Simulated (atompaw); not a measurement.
Building the PAW (atompaw) potential for curium (PBE, scalar-relativistic).

atompaw 4.2.0.5 was run on this input:

```
Cm 96
GGA-PBE scalarrelativistic loggrid 2001 logderivrange -6 5 276
7 7 6 5 0 0
7 0 1
7 1 1
6 2 1
5 3 7
0 0 0
c
c
c
c
c
v
v
c
c
c
c
v
v
c
c
c
v
c
v
3
2.60 2.00 1.70 1.35
n
n
y
3.1
n
y
-0.05
n
custom rrkj gramschmidtortho sinc
4 0 troulliermartins
2.40
2.60
2.10
2.60
2.60
2.50
2.60
2.60
PWSCFOUT
UPFDX 0.0125d0 UPFXMIN -7.d0 UPFZMESH 96.d0
END
```

Command:

```bash
atompaw < Cm.input > Cm.log
```

Resulting log (summary file):

```
[... start of the log left out ...]
         rc =    2.6092633575966686
        irc =         1509
   rc_shape =    2.0030815203323291
    rc_vloc =    1.7068769764706391
    rc_core =    1.3567166094285263
   Vloc: Norm-conserving Troullier-Martins with l= 4;e=   0.0000E+00
   Projector type: RRKJ pseudization + Gram-Schmidt ortho.
   Sinc^2 compensation charge shape zeroed at   2.0031E+00

 Number of basis functions     8
 No.   n  nodes  l      Energy         Cp coeff         Occ
  1    6    5    0   -0.4236828E+01  0.1000000E+01  0.2000000E+01
  2    7    6    0   -0.4034951E+00 -0.3448069E-01  0.1000000E+01
  3    6    4    1   -0.2023179E+01  0.1000000E+01  0.6000000E+01
  4    7    5    1   -0.1329863E+00 -0.5004558E-01  0.1000000E+01
  5    6    3    2   -0.2349561E+00  0.1000000E+01  0.1000000E+01
  6  999    4    2    0.3100000E+01 -0.5014149E-01  0.0000000E+00
  7    5    1    3   -0.6150326E+00  0.1000000E+01  0.7000000E+01
  8  999    2    3   -0.5000000E-01  0.9089327E+00  0.0000000E+00

 Eigenvalues of overlap operator (in the basis of projectors):
    1       -3.36206950E+00
    2       -6.89475150E-01
    3       -3.24762187E-02
    4        2.48289364E-01
    5        1.50683558E+00
    6        2.41382825E+00
    7        4.53746096E+00
    8        2.13167319E+02

The overlap operator has at least one negative eigenvalue!
It might be not positive definite...
Program is stopping.
This probably means that your projectors are too similar
or that your PAW basis is incomplete.
Advice: try to change your input parameters (f.i. : reference energies).
```

The run stopped because the overlap operator built from these waves and projectors is not positive definite.

The run took about 19 s on one core of a shared server CPU.
